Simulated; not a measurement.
All-electron atom: Rg in [Rn] 5f14 6d10 7s1 (a chosen configuration; the ground configuration is not known).

Calculated with a radial shooting solver on a logarithmic mesh with Libxc functionals: non-relativistic Kohn-Sham, AM05, spin-polarised, spherical densities, point nucleus; open shells are filled with parallel spins first (spin-orbit coupling, left out, can overturn this in heavy ions); relativity is left out, which matters for an element this heavy.

Energy parts (hartree):
| part | energy |
|---|---|
| total | -40069.2616 |
| kinetic | 40060.6983 |
| electron-nucleus | -95018.6272 |
| Hartree | 15468.4839 |
| exchange-correlation | -579.8167 |

Orbitals (lengths in bohr, moments of r in powers of bohr; r(90%) holds 90 % of the orbital's charge):
[
 {"orbital": "1s up", "occ.": "1", "eigenvalue (hartree)": "-5449.163", "<r^4>": "1.538e-07", "r(90%)": "0.0242"},
 {"orbital": "1s down", "occ.": "1", "eigenvalue (hartree)": "-5449.163", "<r^4>": "1.538e-07", "r(90%)": "0.0242"},
 {"orbital": "2s up", "occ.": "1", "eigenvalue (hartree)": "-981.9794", "<r^4>": "0.00002335", "r(90%)": "0.0865"},
 {"orbital": "2s down", "occ.": "1", "eigenvalue (hartree)": "-981.9794", "<r^4>": "0.00002335", "r(90%)": "0.0865"},
 {"orbital": "2p up", "occ.": "3", "eigenvalue (hartree)": "-956.0547", "<r^4>": "0.00001432", "r(90%)": "0.0766"},
 {"orbital": "2p down", "occ.": "3", "eigenvalue (hartree)": "-956.0547", "<r^4>": "0.00001432", "r(90%)": "0.0766"},
 {"orbital": "3s up", "occ.": "1", "eigenvalue (hartree)": "-263.5497", "<r^4>": "0.0007088", "r(90%)": "0.202"},
 {"orbital": "3s down", "occ.": "1", "eigenvalue (hartree)": "-263.5496", "<r^4>": "0.0007088", "r(90%)": "0.202"},
 {"orbital": "3p up", "occ.": "3", "eigenvalue (hartree)": "-250.3022", "<r^4>": "0.0006032", "r(90%)": "0.194"},
 {"orbital": "3p down", "occ.": "3", "eigenvalue (hartree)": "-250.3022", "<r^4>": "0.0006032", "r(90%)": "0.194"},
 {"orbital": "3d up", "occ.": "5", "eigenvalue (hartree)": "-225.4903", "<r^4>": "0.0003702", "r(90%)": "0.173"},
 {"orbital": "3d down", "occ.": "5", "eigenvalue (hartree)": "-225.4903", "<r^4>": "0.0003702", "r(90%)": "0.173"},
 {"orbital": "4s up", "occ.": "1", "eigenvalue (hartree)": "-73.70592", "<r^4>": "0.01200", "r(90%)": "0.407"},
 {"orbital": "4s down", "occ.": "1", "eigenvalue (hartree)": "-73.70582", "<r^4>": "0.01200", "r(90%)": "0.407"},
 {"orbital": "4p up", "occ.": "3", "eigenvalue (hartree)": "-67.18641", "<r^4>": "0.01187", "r(90%)": "0.406"},
 {"orbital": "4p down", "occ.": "3", "eigenvalue (hartree)": "-67.18632", "<r^4>": "0.01187", "r(90%)": "0.406"},
 {"orbital": "4d up", "occ.": "5", "eigenvalue (hartree)": "-54.91404", "<r^4>": "0.01122", "r(90%)": "0.403"},
 {"orbital": "4d down", "occ.": "5", "eigenvalue (hartree)": "-54.91396", "<r^4>": "0.01122", "r(90%)": "0.403"},
 {"orbital": "4f up", "occ.": "7", "eigenvalue (hartree)": "-37.60679", "<r^4>": "0.009058", "r(90%)": "0.384"},
 {"orbital": "4f down", "occ.": "7", "eigenvalue (hartree)": "-37.60672", "<r^4>": "0.009058", "r(90%)": "0.384"},
 {"orbital": "5s up", "occ.": "1", "eigenvalue (hartree)": "-17.63202", "<r^4>": "0.1716", "r(90%)": "0.788"},
 {"orbital": "5s down", "occ.": "1", "eigenvalue (hartree)": "-17.63185", "<r^4>": "0.1716", "r(90%)": "0.788"},
 {"orbital": "5p up", "occ.": "3", "eigenvalue (hartree)": "-14.79128", "<r^4>": "0.1930", "r(90%)": "0.813"},
 {"orbital": "5p down", "occ.": "3", "eigenvalue (hartree)": "-14.79109", "<r^4>": "0.1930", "r(90%)": "0.813"},
 {"orbital": "5d up", "occ.": "5", "eigenvalue (hartree)": "-9.62875", "<r^4>": "0.2549", "r(90%)": "0.874"},
 {"orbital": "5d down", "occ.": "5", "eigenvalue (hartree)": "-9.62852", "<r^4>": "0.2549", "r(90%)": "0.874"},
 {"orbital": "5f up", "occ.": "7", "eigenvalue (hartree)": "-3.04627", "<r^4>": "0.5287", "r(90%)": "1.05"},
 {"orbital": "5f down", "occ.": "7", "eigenvalue (hartree)": "-3.04601", "<r^4>": "0.5287", "r(90%)": "1.05"},
 {"orbital": "6s up", "occ.": "1", "eigenvalue (hartree)": "-2.62874", "<r^4>": "3.556", "r(90%)": "1.68"},
 {"orbital": "6s down", "occ.": "1", "eigenvalue (hartree)": "-2.62894", "<r^4>": "3.547", "r(90%)": "1.68"},
 {"orbital": "6p up", "occ.": "3", "eigenvalue (hartree)": "-1.70891", "<r^4>": "5.308", "r(90%)": "1.86"},
 {"orbital": "6p down", "occ.": "3", "eigenvalue (hartree)": "-1.70872", "<r^4>": "5.269", "r(90%)": "1.86"},
 {"orbital": "6d up", "occ.": "5", "eigenvalue (hartree)": "-0.31795", "<r^4>": "26.18", "r(90%)": "2.74"},
 {"orbital": "6d down", "occ.": "5", "eigenvalue (hartree)": "-0.31185", "<r^4>": "24.40", "r(90%)": "2.69"},
 {"orbital": "7s up", "occ.": "1", "eigenvalue (hartree)": "-0.14714", "<r^4>": "377.7", "r(90%)": "5.43"},
 {"orbital": "7s down", "occ.": "0", "eigenvalue (hartree)": "-0.12168", "<r^4>": "450.4", "r(90%)": "5.67"}
]

The highest occupied level is 7s up at -4.004 eV. The electron density at the nucleus is 9.923e+05 e/bohr^3. Summed over all electrons, <r^2> = 84.61 bohr^2, which gives a Langevin (diamagnetic) susceptibility term of -67 x 10^-6 cm^3/mol.

Cost: the calculation behind this took 0.33 s of wall time on one thread (processor not recorded).
